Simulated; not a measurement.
Pulling on the O5–H6 bond in AlFH4O (SMILES O.[F][AlH2]) (multiplicity 1 held, fragments rigid). Energies count from the point at 0.970 Å.
Geometry at that point (charge 0, multiplicity 1):
```json
[
 {"atom": "Al", "x (Å)": "0.4708", "y (Å)": "-0.5505", "z (Å)": "-0.0393"},
 {"atom": "H", "x (Å)": "0.8584", "y (Å)": "-1.3291", "z (Å)": "1.2753"},
 {"atom": "H", "x (Å)": "1.4978", "y (Å)": "-0.3163", "z (Å)": "-1.2250"},
 {"atom": "F", "x (Å)": "-1.1562", "y (Å)": "-0.6343", "z (Å)": "-0.4752"},
 {"atom": "O", "x (Å)": "0.2374", "y (Å)": "1.3678", "z (Å)": "0.5377"},
 {"atom": "H", "x (Å)": "-0.7060", "y (Å)": "1.5620", "z (Å)": "0.4252"},
 {"atom": "H", "x (Å)": "0.7352", "y (Å)": "2.0061", "z (Å)": "0.0100"}
]
```

Signs of static correlation in cc-pV(D+d)Z, with CASSCF(4,3), from runs.

```json
[
 {"R (Å)": "0.776", "T1 of restricted CCSD": "0.010", "⟨S²⟩ of UHF": "0.000", "largest double amplitude of restricted CCSD": "0.028", "weight of the CASSCF reference in MRCISD": "0.906", "CASSCF natural occupations": "2.00 1.99 0.01"},
 {"R (Å)": "0.873", "T1 of restricted CCSD": "0.011", "⟨S²⟩ of UHF": "0.000", "largest double amplitude of restricted CCSD": "0.028", "weight of the CASSCF reference in MRCISD": "0.906", "CASSCF natural occupations": "2.00 1.99 0.01"},
 {"R (Å)": "0.970", "T1 of restricted CCSD": "0.011", "⟨S²⟩ of UHF": "0.000", "largest double amplitude of restricted CCSD": "0.029", "weight of the CASSCF reference in MRCISD": "0.905", "CASSCF natural occupations": "2.00 1.98 0.02"},
 {"R (Å)": "1.067", "T1 of restricted CCSD": "0.011", "⟨S²⟩ of UHF": "0.000", "largest double amplitude of restricted CCSD": "0.029", "weight of the CASSCF reference in MRCISD": "0.905", "CASSCF natural occupations": "2.00 1.97 0.03"},
 {"R (Å)": "1.164", "T1 of restricted CCSD": "0.011", "⟨S²⟩ of UHF": "0.000", "largest double amplitude of restricted CCSD": "0.030", "weight of the CASSCF reference in MRCISD": "0.904", "CASSCF natural occupations": "2.00 1.96 0.04"},
 {"R (Å)": "1.309", "T1 of restricted CCSD": "0.012", "⟨S²⟩ of UHF": "0.000", "largest double amplitude of restricted CCSD": "0.042", "weight of the CASSCF reference in MRCISD": "0.904", "CASSCF natural occupations": "2.00 1.94 0.06"},
 {"R (Å)": "1.455", "T1 of restricted CCSD": "0.014", "⟨S²⟩ of UHF": "0.054", "largest double amplitude of restricted CCSD": "0.074", "weight of the CASSCF reference in MRCISD": "0.904", "CASSCF natural occupations": "2.00 1.91 0.09"},
 {"R (Å)": "1.697", "T1 of restricted CCSD": "0.020", "⟨S²⟩ of UHF": "0.629", "largest double amplitude of restricted CCSD": "0.100", "weight of the CASSCF reference in MRCISD": "0.904", "CASSCF natural occupations": "2.00 1.82 0.19"},
 {"R (Å)": "1.939", "T1 of restricted CCSD": "0.031", "⟨S²⟩ of UHF": "0.859", "largest double amplitude of restricted CCSD": "0.213", "weight of the CASSCF reference in MRCISD": "0.905", "CASSCF natural occupations": "2.00 1.67 0.33"},
 {"R (Å)": "2.230", "T1 of restricted CCSD": "…", "⟨S²⟩ of UHF": "0.960", "largest double amplitude of restricted CCSD": "0.278", "weight of the CASSCF reference in MRCISD": "0.906", "CASSCF natural occupations": "2.00 1.45 0.55"},
 {"R (Å)": "2.618", "T1 of restricted CCSD": "…", "⟨S²⟩ of UHF": "0.996", "largest double amplitude of restricted CCSD": "0.473", "weight of the CASSCF reference in MRCISD": "0.906", "CASSCF natural occupations": "2.00 1.22 0.78"},
 {"R (Å)": "3.103", "T1 of restricted CCSD": "0.120", "⟨S²⟩ of UHF": "1.004", "largest double amplitude of restricted CCSD": "0.770", "weight of the CASSCF reference in MRCISD": "0.906", "CASSCF natural occupations": "2.00 1.09 0.91"}
]
```

Problem. What belongs in the gaps?

Solution. 
- 2.230, T1 of restricted CCSD: 0.053
- 2.618, T1 of restricted CCSD: 0.091

Doubts at one or more of the structures used: active orbitals that take no part (SC-NEVPT2 on CASSCF(4,3)/cc-pV(D+d)Z); a restricted determinant that unrestricted orbitals would lower (R-CCSD(T)/cc-pV(D+d)Z); T1 above 0.05 (R-CCSD(T)/cc-pV(D+d)Z, U-CCSD(T)/cc-pV(D+d)Z); other coupled-cluster roots lie near (R-CCSD(T)/cc-pV(D+d)Z); a spin-contaminated determinant (U-CCSD(T)/cc-pV(D+d)Z).
